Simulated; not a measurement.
The numbers below are computed, except where a source is named.
Species: the krypton ion Kr+. Configuration: [Ar] 3d10 4s2 4p5. Level of theory: scalar-relativistic Kohn-Sham, PBE, spin-polarised, spherical densities, finite nucleus; open shells are filled with parallel spins first; Fermi nuclear charge, rms radius 4.1884 fm (a radial shooting solver on a logarithmic mesh with Libxc functionals).

Unscreened Slater integrals over Kohn-Sham orbitals (hartree). They are taken over the spin-up orbitals.

| integral | value |
|---|---|
| F0(4p,4p) | 0.49559 |
| F2(4p,4p) | 0.25883 |
| F0(4p,4s) | 0.53480 |
| G1(4p,4s) | 0.35491 |
| F0(4p,3d) | 0.64757 |
| F2(4p,3d) | 0.13268 |
| G1(4p,3d) | 0.043600 |
| G3(4p,3d) | 0.040375 |
| F0(4s,4s) | 0.58612 |
| F0(4s,3d) | 0.74891 |
| G2(4s,3d) | 0.062594 |
| F0(3d,3d) | 1.6496 |
| F2(3d,3d) | 0.79284 |
| F4(3d,3d) | 0.49944 |

Derived for the open shells (J is the average intra-shell exchange parameter used in DFT+U). 4p: J = F2/5 = 0.05177 hartree.

Time and hardware: the calculation behind this took 0.19 s of wall time on one thread (processor not recorded).
